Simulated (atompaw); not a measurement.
**How hard is this Eu (Z = 63) PAW (atompaw) potential?**

```json
{"Element": "europium", "Generator": "atompaw 4.2.0.5", "Type": "PAW", "Functional": "PBEsol", "Relativity": "scalar-relativistic", "Frozen core": "[Kr] 4d10 4f6", "Valence charge": "11", "Reference configuration": "5s2 5p6 5d1 6s1 6p1", "Partial waves": "5s (bound); 6s (bound); 5p (bound); 6p (bound); 5d (bound); 5d channel at 4.05 Ry", "Local potential": "bessel scheme, radius 1.85 bohr", "Core correction": "smooth core density matched at 2.05 bohr", "Augmentation charge": "sinc compensation charge, radius 2.10 bohr; PAW radius 2.70 bohr; waves and projectors: bloechl"}
```

The pseudo-atom Hamiltonian at the reference potential is diagonalised in spherical Bessel functions j_l(qr) that vanish at 20 bohr, with q² up to the cutoff. All-electron valence levels (Ry): 5s -3.6408, 6s -0.3526, 5p -2.0518, 6p -0.1403, 5d -0.2691.

Problem. How do the lowest levels (Ry) of each channel move with the cutoff, and are there ghosts?

Solution.

```tsv
cutoff (Ry)	s #1	s #2	p #1	p #2	p #3	d #1	f #1	f #2	Σ f·Δε (mRy)
8	-3.6075	-0.3493	-1.9289	-0.1268	0.0290	-0.2214	0.0781	0.1839	868.6
10	-3.6316	-0.3519	-1.9990	-0.1337	0.0271	-0.2467	0.0781	0.1838	364.9
12	-3.6389	-0.3525	-2.0326	-0.1376	0.0261	-0.2603	0.0781	0.1838	131.0
15	-3.6405	-0.3525	-2.0489	-0.1398	0.0255	-0.2663	0.0781	0.1837	21.2
18	-3.6408	-0.3525	-2.0512	-0.1401	0.0254	-0.2688	0.0781	0.1837	4.1
21	-3.6408	-0.3526	-2.0517	-0.1402	0.0254	-0.2691	0.0781	0.1837	0.7
25	-3.6408	-0.3526	-2.0518	-0.1402	0.0254	-0.2691	0.0781	0.1837	0.1
30	-3.6408	-0.3526	-2.0518	-0.1402	0.0254	-0.2691	0.0781	0.1837	0.1
400	-3.6408	-0.3526	-2.0518	-0.1402	0.0254	-0.2691	0.0781	0.1837	0.0
```

Result: no extra level below or beside the all-electron valence levels (s, p, d, f tested); 10 mRy is reached at 18 Ry and 1 mRy at 21 Ry.

Cost: the atompaw run behind this took 15 s of wall time on one thread (processor not recorded).
